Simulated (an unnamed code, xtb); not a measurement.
One start, two levels: [C3H9OSi]+ (intended: bonds 9 C–H, 1 C–O, 2 C–Si, 1 O–Si), torsions set: C1-O2-Si3-C4 = 90 deg, C4-Si3-C5-H12 = -60 deg.

```xyz
14

C      0.5848     1.6600    -1.6129
O     -0.1593     0.9877    -0.6165
Si    -0.2993    -0.2769     0.3032
C      0.6042     0.0646     1.9057
C     -1.2091    -1.8372    -0.2036
H      1.3978     1.0460    -1.9978
H      0.9875     2.5734    -1.1772
H     -0.1014     1.9147    -2.4226
H      0.0471    -0.3017     2.7673
H      1.5747    -0.4297     1.9265
H      0.7738     1.1337     2.0399
H     -0.5380    -2.6968    -0.2142
H     -1.6560    -1.7569    -1.1966
H     -2.0072    -2.0809     0.4985
```
Charge +1, spin multiplicity 1.

With GFN2-xTB as run in xtb the first stationary point (very flat minimum (lowest mode 20 cm⁻¹; its symmetry is not resolved)) lies 3.92 kcal/mol below the start; the intended bonds are there; point group C1.

### Question
What does PBE0/def2-TZVP, restricted in the unnamed code give from the same start?

### Answer
The same connectivity: the first stationary point (very flat minimum (lowest mode 11 cm⁻¹; its symmetry is not resolved)) lies 9.14 kcal/mol below the start; the intended bonds are there; point group C1.
Bond lengths (Å): C1–O2 1.435, C1–H6 1.088, C1–H7 1.088, C1–H8 1.090, O2–Si3 1.571, Si3–C4 1.816, Si3–C5 1.823, C4–H9 1.095, C4–H10 1.096, C4–H11 1.090, C5–H12 1.093, C5–H13 1.092, C5–H14 1.097; angles (°): O2–C1–H6 107.5, O2–C1–H7 107.5, O2–C1–H8 111.2, H6–C1–H7 109.8, H6–C1–H8 110.4, H7–C1–H8 110.3, C1–O2–Si3 137.1, O2–Si3–C4 115.0, O2–Si3–C5 120.9, C4–Si3–C5 124.1, Si3–C4–H9 110.0, Si3–C4–H10 109.3, Si3–C4–H11 111.2, H9–C4–H10 107.0 (the first ones only).  Bonds are judged by distance (1.2 times the sum of covalent radii, 1.32 for bridging hydrogen, 1.5 where pieces are held stiffly; atoms across a flat four-ring of two O, N, S or halogen bridges, and doubly bridged s-block atoms, are not joined).
